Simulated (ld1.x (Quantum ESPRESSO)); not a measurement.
# Pseudopotential generation for Pt (Z = 78): TM, PBEsol, scalar-relativistic.

* Element: platinum
* Generator: ld1.x (Quantum ESPRESSO) 7.5
* Type: norm-conserving Troullier–Martins (Kleinman–Bylander form)
* Functional: PBEsol
* Relativity: scalar-relativistic
* Frozen core: [Xe] 4f14
* Valence charge: 10
* Reference configuration: 5d9 6s1 6p0
* Partial waves: 6s (bound): rc 2.55 bohr; 6p (bound, empty): rc 3.50 bohr; 5d (bound): rc 1.65 bohr
* Local potential: the d channel
* Core correction: Bessel-smoothed model core, default radius (core density twice the valence density)

All-electron outer shells of the reference configuration (PBEsol, scalar-relativistic, ld1.x):

```json
{"shell": "4f", "level (eV)": "-70.14", "outermost node (bohr)": "–", "outermost maximum (bohr)": "0.38"}
{"shell": "5p", "level (eV)": "-56.04", "outermost node (bohr)": "0.53", "outermost maximum (bohr)": "0.98"}
{"shell": "5d", "level (eV)": "-6.17", "outermost node (bohr)": "0.57", "outermost maximum (bohr)": "1.26"}
{"shell": "6s", "level (eV)": "-5.70", "outermost node (bohr)": "1.14", "outermost maximum (bohr)": "2.38"}
{"shell": "6p", "level (eV)": "-0.78", "outermost node (bohr)": "1.36", "outermost maximum (bohr)": "3.60"}
```

What the tests gave:

| Property | Result |
| --- | --- |
| Cutoffs needed | 40 Ry and 55 Ry (the cutoffs (Ry, on a coarse ladder) from which the occupation-weighted sum of valence levels, in a spherical-Bessel basis at the reference potential, stays within 10 and 1 mRy of its value at 400 Ry) |
| Ghost test | ghost states, extra bound levels that the all-electron valence spectrum of the same l lacks: s at -61.8 eV, p at -10.9 eV; a true bound ghost makes a file unfit for plane-wave use (spherical-Bessel basis up to 400 Ry, 20 bohr box) |
| Largest excitation error | -544 meV (all-electron minus pseudo) for 5d6 6s0 6p0, out of 7 test configurations |

Generation and tests took about 2.2 s on one core of a shared server CPU.
